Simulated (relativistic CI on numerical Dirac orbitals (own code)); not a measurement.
Radial parameters of Rf101+

Calculated at this level of theory: Dirac-Coulomb-Breit CI, KLI orbitals optimised for each configuration, QED by a radiative potential, unscaled Slater integrals (own radial code, finite nucleus).

Slater integrals F^k, G^k are unscaled and averaged over j, outside the closed core 1s2; ζ comes from projecting the Hamiltonian with its Breit term on Σ l·s of the shell.

- 2p: ζ(2p) = 4.1926e+07 cm⁻¹; <r>(2p) = 0.04239, <r^2>(2p) = 0.002244 (bohr units).
- 3p: ζ(3p) = 1.2543e+07 cm⁻¹; <r>(3p) = 0.1092, <r^2>(3p) = 0.01401 (bohr units).
- 3d: ζ(3d) = 1.728e+06 cm⁻¹; <r>(3d) = 0.09818, <r^2>(3d) = 0.0111 (bohr units).

Averages of the first 10 configurations, taken without configuration mixing, which lowers the lowest level and can move excited configurations by several eV; other configurations of the list can lie among them:

```json
{"Configuration": "2s", "Parity": "even", "States": "2", "Average energy above the lowest level (eV)": "0.3"}
{"Configuration": "2p", "Parity": "odd", "States": "6", "Average energy above the lowest level (eV)": "5528.2"}
{"Configuration": "3s", "Parity": "even", "States": "2", "Average energy above the lowest level (eV)": "25914.7"}
{"Configuration": "3p", "Parity": "odd", "States": "6", "Average energy above the lowest level (eV)": "27549.9"}
{"Configuration": "3d", "Parity": "even", "States": "10", "Average energy above the lowest level (eV)": "28656.9"}
{"Configuration": "4s", "Parity": "even", "States": "2", "Average energy above the lowest level (eV)": "34586.2"}
{"Configuration": "4p", "Parity": "odd", "States": "6", "Average energy above the lowest level (eV)": "35261.9"}
{"Configuration": "4d", "Parity": "even", "States": "10", "Average energy above the lowest level (eV)": "35725.5"}
{"Configuration": "4f", "Parity": "odd", "States": "14", "Average energy above the lowest level (eV)": "35877.9"}
{"Configuration": "5s", "Parity": "even", "States": "2", "Average energy above the lowest level (eV)": "38446.3"}
```

Time and hardware: the calculation behind this took 1 s on one thread (processor not recorded).
